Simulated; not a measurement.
`B[CH]([AlH2])[SiH3]`. The species carries charge 0 and has multiplicity 1.

```xyz
12

B     1.475    0.921   -0.442
C     0.514    0.334    0.560
Al   -1.307    0.762   -0.218
Si   -0.022   -1.424    0.374
H     1.572    0.445   -1.541
H     2.123    1.896   -0.183
H     0.540    0.700    1.587
H    -1.470    0.995   -1.771
H    -2.430    1.041    0.860
H    -1.434   -1.281   -0.262
H     0.719   -2.245   -0.607
H    -0.280   -2.145    1.641
```

Question: What are the harmonic wavenumbers in cm⁻¹ at PBE0-D4/def2-TZVP (finite differences of forces, unscaled)? (An estimate is asked.)

Answer: Computed: 122, 155, 239, 263, 320, 408, 461, 470, 565, 614, 683, 736, 749, 859, 909, 929, 930, 1002, 1062, 1102, 1172, 1287, 1892, 1938, 1954, 2254, 2271, 2550, 2624, 3126.

Question: Is this a minimum?

Answer: Yes, all 30 modes are real.

Question: Give the ideal-gas thermochemistry at 298.15 K and 1 bar (rigid rotor, harmonic oscillator; point group C1, symmetry number 1).

Answer: Zero-point energy 201.2 kJ/mol; H(298) − E = 222.9 kJ/mol; entropy 339.1 J/(mol·K), of which translation 164.4, rotation 109.8, vibration 64.9; G(298) − E = 121.8 kJ/mol.

Question: And at 400, 500, 600, 800 and 1000 K?

Answer: 
| T (K) | H − E (kJ/mol) | S (J/mol/K) | G − E (kJ/mol) |
| --- | --- | --- | --- |
| 400 | 236.7 | 378.5 | 85.3 |
| 500 | 252.5 | 413.8 | 45.6 |
| 600 | 270.2 | 446.1 | 2.6 |
| 800 | 310.0 | 503.1 | -92.5 |
| 1000 | 354.0 | 552.1 | -198.1 |

Wall-clock times of runs on this molecule (12 atoms): PBE0-D4/def2-TZVP relaxation, 65 s; PBE0-D4/def2-TZVP vibrational analysis, 3.6 min. They ran on 2 threads of Arm Neoverse V2. The hosts were shared, and the program was a development build.
